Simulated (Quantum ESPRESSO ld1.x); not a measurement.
Results of a calculation; reference values are marked as such.
Md XXXVI, 66 electrons, occupied as [Kr] 4d10 4f14 5s2 5p4 (the NIST ground configuration). Code: ld1.x of Quantum ESPRESSO 7.5. Model: Dirac Kohn-Sham, relativistic LDA (MacDonald-Vosko exchange, VWN5 correlation), spin-unpolarised, spherical densities, point nucleus; open shells fill j = l - 1/2 first.

Spin-orbit splittings of the eigenvalues, e(l+1/2) - e(l-1/2), with zeta = 2 splitting/(2l+1) and mean radii in bohr:

shell  occ.  splitting (eV)  zeta (eV)  <r> j=l-1/2  <r> j=l+1/2
2p        6            6064       4043      0.03898      0.05046
3p        6            1439      959.1       0.1191       0.1396
3d       10           276.3      110.5       0.1195       0.1254
4p        6           401.5      267.7       0.2696       0.3072
4d       10           72.29      28.91       0.2989       0.3094
4f       14           20.85      5.957       0.2882       0.2930
5p        4           131.3      87.55       0.5289       0.5841
5d        0           23.79      9.517       0.6002       0.6144

Run time: the calculation behind this took 0.88 s on one thread of Intel Xeon at 2.6 GHz. The host was shared with other jobs, which can slow a run.
